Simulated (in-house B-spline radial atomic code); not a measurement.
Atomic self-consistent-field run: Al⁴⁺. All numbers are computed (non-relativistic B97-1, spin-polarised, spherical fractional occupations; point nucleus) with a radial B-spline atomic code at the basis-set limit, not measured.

Command:
```bash
python run_scf.py task.json out
```
Settings:
```
Z                13
configuration    [He] 2s2 2p5
hamiltonian      nr
method           b97_1
spin_polarised   True
```

Output (hartree, bohr):
```
 radial grid: 40 intervals, B-splines of order 8, outer radius 8.5106 bohr

 iter        energy (Eh)    residual
    1        -231.072357    5.53e-01
    2        -235.202340    2.25e-01
    3        -235.789960    7.70e-02
    4        -235.860269    2.55e-02
    5        -235.867117    9.15e-03
    6        -235.868320    1.13e-04
    7        -235.868321    1.02e-05
    8        -235.868321    2.84e-07
    9        -235.868321    1.99e-09

 total energy                      -235.86832
 kinetic                             235.5377
 electron-nucleus                   -540.3648
 Hartree                              85.5581
 exact exchange                       -3.3361
 exchange-correlation                -13.2633

 orbital      occ     eigenvalue          <r>       <r^2>       <1/r>       <r^4>       r_max
 1s up      1.000       -59.0231     0.120445   0.0195256     12.5815  0.00098728     0.07871
 1s down    1.000       -58.9628     0.120289   0.0194683     12.5929 0.000980198     0.07867
 2s up      1.000        -6.7291     0.601885    0.430512     2.42654    0.334427      0.4882
 2s down    1.000        -6.5827     0.606326    0.437272     2.40498    0.346397      0.4901
 2p up      3.000        -5.3136     0.562952    0.395345     2.32328    0.333072      0.4156
 2p down    2.000        -5.0854     0.571597    0.408623     2.29542      0.3585      0.4196
```


Caution: exact exchange at fractional occupations of open shells leaves self-interaction of up to several eV.

Time and hardware: the calculation behind this took 0.06 s of wall time on one thread (processor not recorded).
